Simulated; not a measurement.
The aim was a calculation of H4O4Si (SMILES O[Si](O)(O)O), singlet, at a GFN2-xTB geometry with MP2/STO-3G run with an electronic-structure code.

The program was given this input:
Input:
```yaml
crystal:
  periodic: [false, false, false]
  atoms:
    - {symbol: O, position_ang: [1.35409115, 2.24844647, -1.59298234]}
    - {symbol: Si, position_ang: [-0.00000000, -0.00000000, 0.00000000]}
    - {symbol: O, position_ang: [-1.94290682, 1.35452328, 1.95372641]}
    - {symbol: O, position_ang: [-1.29897521, -1.87408840, -2.05599687]}
    - {symbol: O, position_ang: [1.88779087, -1.72888133, 1.69525280]}
    - {symbol: H, position_ang: [1.90880816, 3.71309059, -0.70635007]}
    - {symbol: H, position_ang: [-2.64444636, 0.36915726, 3.28635773]}
    - {symbol: H, position_ang: [-2.18979209, -1.14392381, -3.43886169]}
    - {symbol: H, position_ang: [2.92543029, -2.93832404, 0.85885403]}
basis:
  gaussian:
    orbitals: STO-3G
magnetization: {spin_polarized: false}
correlation: {method: mp2}
```

What the program printed (banner, timings and long lists left out):

```
Functional definition: HF
405 factors; integrals over basis functions are off by at most 2.0e-5 eV
mean field evaluation 1: about -15795.9872 eV, gradient 5.4e1 eV
mean field evaluation 2: about -15795.9741 eV, gradient 5.4e1 eV
mean field evaluation 4: about -15815.7165 eV, gradient 2.4e1 eV
mean field evaluation 8: about -15820.8054 eV, gradient 9.0e0 eV
mean field evaluation 16: about -15821.2322 eV, gradient 7.5e-1 eV
mean field evaluation 32: about -15821.8627 eV, gradient 3.4e0 eV
mean field evaluation 64: about -15821.9555 eV, gradient 3.4e-1 eV
mean field evaluation 96: about -15822.0119 eV, gradient 1.5e0 eV
mean field evaluation 128: about -15822.4760 eV, gradient 3.4e-1 eV
mean field evaluation 160: about -15821.9878 eV, gradient 5.1e-1 eV
mean field evaluation 192: about -15809.6306 eV, gradient 1.4e1 eV
mean field evaluation 224: about -15715.9641 eV, gradient 8.8e1 eV
mean field evaluation 256: about -15821.8375 eV, gradient 3.0e0 eV
mean field -15822.48226606 eV, -581.4654984139 hartree, gradient 7.4e-6 eV, S^2 0.000000; 13 other end points of the search recorded, 0 dependent functions left out; unrestricted orbitals would lower it
unrestricted determinant -15848.06477124 eV, -582.4056381389 hartree, S^2 6.3642
9 core orbitals not correlated
reference -15822.48226606 eV, -581.4654984139 hartree; 16, 16 occupied and 8, 8 virtual orbitals, 405 factors
second order -14.11765944 eV of doubles, -0.00000000 eV of singles
WARN: the method's energy lies above the unrestricted determinant's, so it is not that of the lowest state
Total energy: -15836.59992550 eV, -581.9843128291 hartree
```

Problem. Find the mistake and give the fix.

Solution. Coordinates in bohr were typed under position_ang. The run ends without an error, but with the wrong result: -581.98431 Eh against -583.52319 Eh for the correct input (965.7 kcal/mol). Mend: convert them to ångström.
Input:
```diff
   atoms:
-    - {symbol: O, position_ang: [1.35409115, 2.24844647, -1.59298234]}
+    - {symbol: O, position_ang: [0.71655418, 1.18982663, -0.84296995]}
-    - {symbol: O, position_ang: [-1.94290682, 1.35452328, 1.95372641]}
-    - {symbol: O, position_ang: [-1.29897521, -1.87408840, -2.05599687]}
-    - {symbol: O, position_ang: [1.88779087, -1.72888133, 1.69525280]}
-    - {symbol: H, position_ang: [1.90880816, 3.71309059, -0.70635007]}
-    - {symbol: H, position_ang: [-2.64444636, 0.36915726, 3.28635773]}
-    - {symbol: H, position_ang: [-2.18979209, -1.14392381, -3.43886169]}
-    - {symbol: H, position_ang: [2.92543029, -2.93832404, 0.85885403]}
+    - {symbol: O, position_ang: [-1.02814201, 0.71678285, 1.03386749]}
+    - {symbol: O, position_ang: [-0.68738808, -0.99172487, -1.08798669]}
+    - {symbol: O, position_ang: [0.99897591, -0.91488460, 0.89708915]}
+    - {symbol: H, position_ang: [1.01009778, 1.96488292, -0.37378436]}
+    - {symbol: H, position_ang: [-1.39938075, 0.19534961, 1.73906562]}
+    - {symbol: H, position_ang: [-1.15878807, -0.60533841, -1.81976724]}
+    - {symbol: H, position_ang: [1.54807104, -1.55489412, 0.45448598]}
 basis:
```
